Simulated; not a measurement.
Question: The mean radii <r> (bohr) of the occupied orbitals of an atom or ion are listed with their occupations. Calculated with a radial shooting solver on a logarithmic mesh with Libxc functionals: scalar-relativistic Kohn-Sham, Slater X-alpha with alpha = 0.673, spin-polarised, spherical densities, point nucleus.

| orbital | occ. | <r> |
|---|---|---|
| 1s down | 1 | 0.01119 |
| 1s up | 1 | 0.01119 |
| 2s up | 1 | 0.04699 |
| 2s down | 1 | 0.04699 |
| 2p up | 3 | 0.04577 |
| 2p down | 3 | 0.04577 |
| 3s up | 1 | 0.1219 |
| 3s down | 1 | 0.1219 |
| 3p up | 3 | 0.1295 |
| 3p down | 3 | 0.1295 |
| 3d up | 5 | 0.1187 |
| 3d down | 5 | 0.1187 |
| 4s up | 1 | 0.2611 |
| 4s down | 1 | 0.2611 |
| 4p up | 3 | 0.2878 |
| 4p down | 3 | 0.2878 |
| 4d up | 5 | 0.2971 |
| 4d down | 5 | 0.2971 |
| 4f up | 7 | 0.2851 |
| 4f down | 7 | 0.2851 |
| 5s up | 1 | 0.5237 |
| 5s down | 1 | 0.5237 |
| 5p up | 3 | 0.5995 |
| 5p down | 3 | 0.5995 |
| 5d up | 5 | 0.6881 |
| 5d down | 5 | 0.6880 |
| 6s up | 1 | 1.140 |
| 6s down | 1 | 1.137 |
| 6p up | 3 | 1.467 |
| 6p down | 3 | 1.457 |
| 5f up | 7 | 0.9469 |
| 5f down | 7 | 0.9406 |
| 7s up | 1 | 3.259 |
| 7s down | 1 | 3.364 |
| 6d up | 2 | 2.862 |

Name the element and its charge. Open shells, if any, are filled with parallel spins first.

Answer: Z = 104, rutherfordium, charge 0: Rf in [Rn] 5f14 6d2 7s2. The 1s radius gives Z: for a bare nucleus <r> = (2 gamma + 1)/(2Z) with gamma = sqrt(1 - (Z/c)^2), 0.01107 bohr for Z = 104, and screening makes it slightly larger (0.01119 here). The occupations add up to 104, and the charge is Z minus that.

Timing: the calculation behind this needed 0.45 s of wall time on one thread (processor not recorded).
